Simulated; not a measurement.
The numbers below are computed, except where a source is named.
Species: Pd3+. Configuration: [Ar] 3d10 4s2 4p5.5 4d7 5s0.5 (fractional occupations, a model configuration). Code: a radial shooting solver on a logarithmic mesh with Libxc functionals. Model: scalar-relativistic Kohn-Sham, r2SCAN, spin-polarised, spherical densities, finite nucleus; open shells are filled with parallel spins first (spin-orbit coupling, left out, can overturn this in heavy ions); meta-GGA in the generalised Kohn-Sham scheme; Fermi nuclear charge, rms radius 4.5318 fm.

Normalised radial functions P(r) = r R(r), r in bohr:

r	4s down	4p up	4d up
0.001451	0.0614	0.0014	0.0000
0.001662	0.0691	0.0017	0.0000
0.00192	0.0782	0.0023	0.0000
0.002217	0.0882	0.0029	0.0000
0.002561	0.0993	0.0038	0.0000
0.002957	0.1115	0.0049	0.0000
0.003388	0.1241	0.0062	0.0000
0.003913	0.1384	0.0080	0.0001
0.004519	0.1537	0.0104	0.0001
0.005219	0.1698	0.0134	0.0001
0.006027	0.1865	0.0172	0.0002
0.00696	0.2033	0.0221	0.0003
0.007975	0.2189	0.0280	0.0005
0.00921	0.2343	0.0358	0.0007
0.01064	0.2476	0.0456	0.0010
0.01228	0.2578	0.0578	0.0015
0.01419	0.2632	0.0730	0.0023
0.01625	0.2625	0.0904	0.0033
0.01877	0.2536	0.1125	0.0048
0.02168	0.2345	0.1388	0.0071
0.02503	0.2031	0.1693	0.0103
0.02891	0.1577	0.2041	0.0150
0.03312	0.1012	0.2401	0.0211
0.03825	0.0271	0.2802	0.0300
0.04418	-0.0598	0.3203	0.0422
0.05102	-0.1553	0.3566	0.0588
0.05892	-0.2521	0.3843	0.0807
0.06751	-0.3355	0.3972	0.1074
0.07796	-0.4030	0.3901	0.1428
0.09004	-0.4347	0.3546	0.1860
0.104	-0.4168	0.2846	0.2369
0.1201	-0.3388	0.1773	0.2938
0.1387	-0.1984	0.0349	0.3534
0.1589	-0.0164	-0.1236	0.4074
0.1835	0.2071	-0.3001	0.4549
0.2119	0.4263	-0.4605	0.4833
0.2448	0.5954	-0.5741	0.4822
0.2827	0.6680	-0.6104	0.4413
0.3238	0.6166	-0.5526	0.3595
0.374	0.4241	-0.3861	0.2248
0.4319	0.1091	-0.1235	0.0455
0.4988	-0.2784	0.2027	-0.1666
0.5761	-0.6693	0.5447	-0.3937
0.66	-0.9736	0.8302	-0.5991
0.7622	-1.1681	1.0450	-0.7829
0.8803	-1.2060	1.1362	-0.9083
1.017	-1.1000	1.0984	-0.9606
1.174	-0.8962	0.9568	-0.9392
1.345	-0.6675	0.7673	-0.8611
1.553	-0.4380	0.5518	-0.7345
1.794	-0.2549	0.3580	-0.5843
2.072	-0.1303	0.2075	-0.4318
2.393	-0.0574	0.1063	-0.2944
2.763	-0.0215	0.0475	-0.1833
3.166	-0.0072	0.0192	-0.1065
3.656	-0.0018	0.0062	-0.0533
4.223	-0.0004	0.0016	-0.0232
4.877	-0.0001	0.0003	-0.0086
5.632	0.0000	0.0001	-0.0026
6.453	0.0000	0.0000	-0.0007
7.452	0.0000	0.0000	-0.0001
8.606	0.0000	0.0000	0.0000

4s down: eigenvalue -129.73 eV, 3 radial nodes at r = 0.0401, 0.161, 0.451 bohr, <r> = 0.936 bohr, 90 % of the charge inside 1.36 bohr. 4p up: eigenvalue -98.216 eV, 2 radial nodes at r = 0.143, 0.457 bohr, <r> = 1.02 bohr, 90 % of the charge inside 1.50 bohr. 4d up: eigenvalue -46.237 eV, 1 radial node at r = 0.446 bohr, <r> = 1.27 bohr, 90 % of the charge inside 1.96 bohr.

Cost: the run behind this took 0.18 s of wall time on one thread (processor not recorded).
